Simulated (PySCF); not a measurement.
# `C#C[Si@H](Cl)CC(=C)C`, C6H9ClSi

Molfile (atoms numbered from 1):
```
C6H9ClSi
     RDKit          3D

 17 16  0  0  0  0  0  0  0  0999 V2000
    2.9820    1.4437    0.6923 C   0  0  0  0  0  0  0  0  0  0  0  0
    2.3427    0.4310    0.5830 C   0  0  0  0  0  0  0  0  0  0  0  0
    1.3748   -1.1341    0.3648 Si  0  0  2  0  0  4  0  0  0  0  0  0
    2.5380   -2.4232   -0.6907 Cl  0  0  0  0  0  0  0  0  0  0  0  0
   -0.2125   -0.7753   -0.6405 C   0  0  0  0  0  0  0  0  0  0  0  0
   -1.2647   -0.0907    0.1759 C   0  0  0  0  0  0  0  0  0  0  0  0
   -2.2929   -0.7477    0.6894 C   0  0  0  0  0  0  0  0  0  0  0  0
   -1.0596    1.3765    0.3916 C   0  0  0  0  0  0  0  0  0  0  0  0
    3.5404    2.3303    0.7921 H   0  0  0  0  0  0  0  0  0  0  0  0
    1.0798   -1.7141    1.6742 H   0  0  0  0  0  0  0  0  0  0  0  0
    0.0414   -0.1536   -1.5023 H   0  0  0  0  0  0  0  0  0  0  0  0
   -0.6054   -1.7178   -1.0261 H   0  0  0  0  0  0  0  0  0  0  0  0
   -2.4306   -1.8040    0.5298 H   0  0  0  0  0  0  0  0  0  0  0  0
   -3.0425   -0.2568    1.2861 H   0  0  0  0  0  0  0  0  0  0  0  0
   -0.0954    1.5535    0.8670 H   0  0  0  0  0  0  0  0  0  0  0  0
   -1.8454    1.7926    1.0163 H   0  0  0  0  0  0  0  0  0  0  0  0
   -1.0571    1.9017   -0.5633 H   0  0  0  0  0  0  0  0  0  0  0  0
  1  2  3  0
  2  3  1  0
  3  4  1  0
  3  5  1  0
  5  6  1  0
  6  7  2  0
  6  8  1  0
  1  9  1  0
  3 10  1  1
  5 11  1  0
  5 12  1  0
  7 13  1  0
  7 14  1  0
  8 15  1  0
  8 16  1  0
  8 17  1  0
M  END
```

Method: PySCF 2.14.0, GIAO B3LYP/pcSseg-1 magnetisability, rotational g tensor and spin-rotation constants, non-relativistic, gas phase. Geometry: GFN2-xTB.

Task: Give the nuclear spin-rotation constants along the inertial axes (H = +C I·J) beside the isotropic shieldings.

Result: Rotational constants 1.8703, 0.9305, 0.6664 GHz. A star marks the isotopologue with that one atom substituted, in its own axes.
```tsv
atom	isotope	Caa (kHz)	Cbb (kHz)	Ccc (kHz)	mean (kHz)	σ (ppm)
Cl4	35Cl	0.190	0.115	0.100	0.135	935.0
H9	1H	-0.212	0.014	-0.076	-0.091	29.7
H10	1H	-0.164	-0.085	0.031	-0.073	26.8
H11	1H	-0.203	-0.098	0.015	-0.095	29.7
H12	1H	-0.203	0.035	-0.078	-0.082	29.6
H13	1H	-0.162	0.060	-0.075	-0.059	27.0
H14	1H	0.097	-0.086	-0.061	-0.017	26.9
H15	1H	-0.084	-0.037	-0.062	-0.061	29.3
H16	1H	0.017	-0.095	-0.064	-0.047	30.0
H17	1H	-0.210	-0.096	0.017	-0.097	30.0
C1	13C*	0.693	0.075	0.247	0.339	79.4
C2	13C*	0.703	0.014	0.259	0.325	91.4
Si3	29Si*	-1.102	-0.620	-0.414	-0.712	356.3
C5	13C*	0.292	0.177	0.128	0.199	144.6
C6	13C*	0.788	0.402	0.134	0.441	31.2
C7	13C*	0.656	0.324	0.129	0.370	65.7
C8	13C*	0.326	0.136	0.116	0.193	153.5
```
For the geometry as given, no vibrational averaging.

Task: How do the rotational constants and the g tensor change when H9, H10, H11, H12, H13, H14, H15, H16, H17 are replaced by deuterium?

Result: Constants 1.6219, 0.8415, 0.6039 GHz; g -0.0124, -0.0094, -0.0054, against -0.0142, -0.0103, -0.0059 before.

Run time: the PySCF run behind this (17 atoms in its input) took 40 s of wall time on one thread of AMD EPYC 7B13, with a peak memory of 0.91 GiB. The host was shared, so the time is rough.
